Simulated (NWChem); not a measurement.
System: CH$_{8}$InN; SMILES of its parts N.[CH3][InH2]

```xyz
11

In    -0.3821     0.1625     0.0000
H     -1.2444    -0.0735     1.5035
H     -1.2444    -0.0735    -1.5035
C      1.4251     1.3861     0.0000
H      1.1533     2.4534     0.0000
H      2.0393     1.2014    -0.8949
H      2.0393     1.2014     0.8949
N      0.6944    -1.9983     0.0000
H      1.2833    -2.1264    -0.8222
H      0.0030    -2.7475     0.0000
H      1.2833    -2.1264     0.8222
```
Atoms are numbered in this order, from 1.

Results from NWChem. The geometry was optimised at PBE0/def2-SVP. def2 effective core potentials on In; no spin-orbit coupling. Total energies compare along this basis series because the functional is fixed.

```
level            basis functions  energy (Ha)  highest occupied level (eV)  orbital gap (eV)  dipole (D)
---------------  ---------------  -----------  ---------------------------  ----------------  ----------
TPSS/def2-SVP                 94    -287.6547                        -5.65              5.13        4.88
TPSS/def2-SVPD               136    -287.6645                        -5.78              4.77        4.59
TPSS/def2-TZVP               160    -287.7762                        -5.73              4.80        4.64
TPSS/def2-TZVPP              224    -287.7795                        -5.74              4.79        4.61
```
